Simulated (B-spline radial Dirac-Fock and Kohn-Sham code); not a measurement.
Ac³⁺: L3-M45M45 lines in intermediate coupling

System: Ac³⁺, [Xe] 4f14 5d10 6s2 6p6.

The run's input, task.json:

```json
{"items": [{
  "Z": 89,
  "q": 3,
  "cfg": [[1, 0, 2], [2, 0, 2], [2, 1, 6], [3, 0, 2], [3, 1, 6], [3, 2, 10], [4, 0, 2], [4, 1, 6], [4, 2, 10], [4, 3, 14], [5, 0, 2], [5, 1, 6], [5, 2, 10], [6, 0, 2], [6, 1, 6]],
  "A": 227,
  "rrms": 5.6697,
  "do": ["binding", "quiet", "double"]
}]}
```

Run with: `python xray_run.py task.json out`

These are calculated numbers from a radial atomic solver; the model is relaxed Dirac-Fock hole states (ΔSCF) with Breit and QED corrections and a finite nucleus. The two-hole levels come from diagonalising the Coulomb interaction among the jj configurations; intensities are independent-particle Coulomb rates. Kinetic energies are from the vacuum level. No correlation.

| kinetic energy (eV) | J | leading jj holes (weight) | leading LS term (weight) | intensity (%) |
| --- | --- | --- | --- | --- |
| 8970.9 | 0 | M4M4 (1.00) | ³P0 (0.54) | 0.5 |
| 9000.2 | 2 | M4M4 (1.00) | ³F2 (0.63) | 2.7 |
| 9139.7 | 4 | M4M5 (1.00) | ¹G4 (0.84) | 47.4 |
| 9140.8 | 1 | M4M5 (1.00) | ³P1 (1.00) | 0.5 |
| 9146.4 | 2 | M4M5 (1.00) | ³P2 (0.51) | 6.1 |
| 9158.3 | 3 | M4M5 (1.00) | ³F3 (1.00) | 7.9 |
| 9271.2 | 0 | M5M5 (1.00) | ¹S0 (0.54) | 1.5 |
| 9295.9 | 2 | M5M5 (1.00) | ¹D2 (0.49) | 8.0 |
| 9306.4 | 4 | M5M5 (1.00) | ³F4 (0.84) | 25.4 |

The strongest line, by its leading LS label ¹G4, lies at 9139.7 eV. The mean weight of the leading component is 1.00 in jj and 0.71 in LS coupling, so jj labels describe these levels better.
